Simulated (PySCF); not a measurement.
Stepwise substitution at one centre (C SiH3-C2H5). Gas-phase values, no solvent. One relaxed conformer stands for each flexible species; it need not be the lowest. Strings in code marks are SMILES.

The numbers are results of PBE-D3(BJ)/def2-TZVP // PBE0-D3(BJ)/def2-SVP (PySCF), not measurements. All candidates: neutral, multiplicity 1. 

```yaml
HOMO–LUMO gap: 6.37 eV
HOMO: -7.11 eV
LUMO: -0.74 eV
```

**Question.** Name which member has these values.
A. `CCC([SiH3])([SiH3])CC` (C–C–C–Si torsion 56°, Si–C–C–C torsion 58°)
B. `CCC([SiH3])([SiH3])[SiH3]` (C–C–C–Si torsion 62°)
C. `[SiH3]C([SiH3])([SiH3])[SiH3]`

**Answer.** B, `CCC([SiH3])([SiH3])[SiH3]` (C–C–C–Si torsion 62°). The others give `[SiH3]C([SiH3])([SiH3])[SiH3]`: 6.45 eV, -7.62 eV, -1.16 eV; `CCC([SiH3])([SiH3])CC` (C–C–C–Si torsion 56°, Si–C–C–C torsion 58°): 6.26 eV, -6.57 eV, -0.31 eV
